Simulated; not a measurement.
An input meant for Mg11MnS11Br2 (charge 0, sextet; atoms displaced at random, 0.15 Å in each coordinate).

```yaml
crystal:
  periodic: [false, false, false]
  atoms:
    - {symbol: S, position_ang: [-1.694096, 0.033813, 2.772909]}
    - {symbol: S, position_ang: [-4.040200, 2.875682, 0.373094]}
    - {symbol: S, position_ang: [-2.114832, -3.933389, 0.113435]}
    - {symbol: S, position_ang: [0.701571, -3.626840, -2.214868]}
    - {symbol: S, position_ang: [-1.723167, 0.116773, -1.975805]}
    - {symbol: S, position_ang: [-0.882398, 3.822559, 2.262765]}
    - {symbol: S, position_ang: [0.705352, -1.726032, 0.646037]}
    - {symbol: S, position_ang: [1.276472, 1.853610, -0.245143]}
    - {symbol: S, position_ang: [-1.713751, 3.703160, -2.683131]}
    - {symbol: S, position_ang: [3.871616, -1.343666, -0.341393]}
    - {symbol: S, position_ang: [2.658135, 1.290652, 3.123120]}
    - {symbol: Mg, position_ang: [-1.252296, -2.296787, 1.731492]}
    - {symbol: Mg, position_ang: [-2.985793, 2.069954, -1.723644]}
    - {symbol: Mg, position_ang: [-2.456896, 2.320509, 2.241574]}
    - {symbol: Mg, position_ang: [-1.784906, 4.073743, -0.140244]}
    - {symbol: Mg, position_ang: [-0.887055, -2.324148, -1.279953]}
    - {symbol: Mg, position_ang: [0.313317, -4.979785, 0.039080]}
    - {symbol: Mg, position_ang: [2.353914, -2.861180, -0.463333]}
    - {symbol: Mg, position_ang: [0.072620, 1.744035, -2.249445]}
    - {symbol: Mg, position_ang: [2.633838, 0.614033, -1.661821]}
    - {symbol: Mn, position_ang: [-0.439252, 0.076376, 0.530077]}
    - {symbol: Mg, position_ang: [0.662564, 2.512435, 2.498106]}
    - {symbol: Mg, position_ang: [2.642801, -0.016029, 1.667293]}
    - {symbol: Br, position_ang: [2.169589, -5.043973, 1.060105]}
    - {symbol: Br, position_ang: [2.348199, 0.975449, -3.946462]}
basis:
  gaussian: {orbitals: def2-SVP, fitting: {mean_field: def2-universal-jkfit}, final_grid: {core_spheres: 5, valence_spheres: 4, degree: 11}}
magnetization: {spin_polarized: true, initial_magnetization: 13}
hamiltonian: {xc: {name: LC-wPBE}}
scf: {lower_state_search: light}
output: {forces: true}
```

```sh
$ dft run in.yaml --threads 2 --pin off --events-out ev --progress --plain --max-ram 32768MiB --backend cuda --devices 0, --max-vram 18GiB
```

Shortened log:

```
Functional definition: LC-wPBE
3436 factors; integrals over basis functions are off by at most 1.6e-1 eV
3436 factors; integrals over basis functions are off by at most 6.3e-5 eV
mean field evaluation 1: about -350326.2731 eV, gradient 6.1e1 eV
mean field evaluation 2: about -350077.5702 eV, gradient 1.8e2 eV
mean field evaluation 4: about -350343.0287 eV, gradient 2.8e1 eV
mean field evaluation 8: about -350350.0311 eV, gradient 2.0e0 eV
mean field evaluation 16: about -350350.9866 eV, gradient 5.5e-1 eV
mean field evaluation 32: about -350351.1146 eV, gradient 4.8e-3 eV
mean field evaluation 64: about -350351.1074 eV, gradient 6.0e-1 eV
mean field -350351.11456586 eV, -12875.1659837807 hartree, gradient 4.8e-7 eV, S^2 48.799956; 6 other end points of the search recorded, 0 dependent functions left out
reference -350351.11456588 eV, -12875.1659837814 hartree; 208, 195 occupied and 283, 296 virtual orbitals, 3436 factors
Total energy: -350351.11456588 eV, -12875.1659837814 hartree
Atom 0 at    -1.694096     0.033813     2.772909 Å, force    -1.499368     0.046406     0.727808 eV/Å
Atom 1 at    -4.040200     2.875682     0.373094 Å, force     1.536542    -0.394927    -0.506022 eV/Å
Atom 2 at    -2.114832    -3.933389     0.113435 Å, force     0.198118     0.517573    -1.073531 eV/Å
Atom 3 at     0.701571    -3.626840    -2.214868 Å, force     0.507462    -0.532539     0.258122 eV/Å
Atom 4 at    -1.723167     0.116773    -1.975805 Å, force     0.910449    -0.599800     0.574628 eV/Å
Atom 5 at    -0.882398     3.822559     2.262765 Å, force    -1.810704     4.364305     0.217959 eV/Å
Atom 6 at     0.705352    -1.726032     0.646037 Å, force     0.816940    -0.428238     0.756493 eV/Å
Atom 7 at     1.276472     1.853610    -0.245143 Å, force     0.594452     0.312612     0.263987 eV/Å
Atom 8 at    -1.713751     3.703160    -2.683131 Å, force     0.871116     0.091350    -2.368710 eV/Å
Atom 9 at     3.871616    -1.343666    -0.341393 Å, force     1.282625     3.678963     0.432201 eV/Å
Atom 10 at     2.658135     1.290652     3.123120 Å, force     1.244868     5.153291     6.434514 eV/Å
Atom 11 at    -1.252296    -2.296787     1.731492 Å, force    -1.036173    -2.023540     2.403360 eV/Å
Atom 12 at    -2.985793     2.069954    -1.723644 Å, force    -2.178570    -1.125424     1.452247 eV/Å
Atom 13 at    -2.456896     2.320509     2.241574 Å, force    -1.897288    -1.188355    -0.611252 eV/Å
Atom 14 at    -1.784906     4.073743    -0.140244 Å, force     0.181747     1.423531     1.924430 eV/Å
Atom 15 at    -0.887055    -2.324148    -1.279953 Å, force    -1.023591     0.740991    -0.609061 eV/Å
Atom 16 at     0.313317    -4.979785     0.039080 Å, force    -4.746694    -1.667064    -2.658555 eV/Å
Atom 17 at     2.353914    -2.861180    -0.463333 Å, force    -0.604831    -2.555322    -1.106040 eV/Å
Atom 18 at     0.072620     1.744035    -2.249445 Å, force    -0.395365     0.441242    -0.920673 eV/Å
Atom 19 at     2.633838     0.614033    -1.661821 Å, force     2.042582    -1.942364     1.387430 eV/Å
Atom 20 at    -0.439252     0.076376     0.530077 Å, force    -1.055373     3.705993    -0.901685 eV/Å
Atom 21 at     0.662564     2.512435     2.498106 Å, force     2.474984    -2.780972    -0.492633 eV/Å
Atom 22 at     2.642801    -0.016029     1.667293 Å, force    -0.228574    -6.136011    -7.462887 eV/Å
Atom 23 at     2.169589    -5.043973     1.060105 Å, force     4.764270     0.520468     2.353009 eV/Å
Atom 24 at     2.348199     0.975449    -3.946462 Å, force    -0.949624     0.377832    -0.475139 eV/Å
Dipole moment:     0.251072     2.377922     0.153012 e Å
```

In this input the spin is set far too high (13 unpaired electrons typed, 5 in the sextet as meant). The calculation finished and met its thresholds. The result belongs to that input, not to the species as meant.

LC-ωPBE has ω = 0.4 bohr⁻¹.

The calculation behind this (25 atoms in its input) needed 56 s on one NVIDIA H100 GPU, with 2 threads of AMD EPYC 7R13. The host and GPU were shared, so the time is rough. The program was a development build.
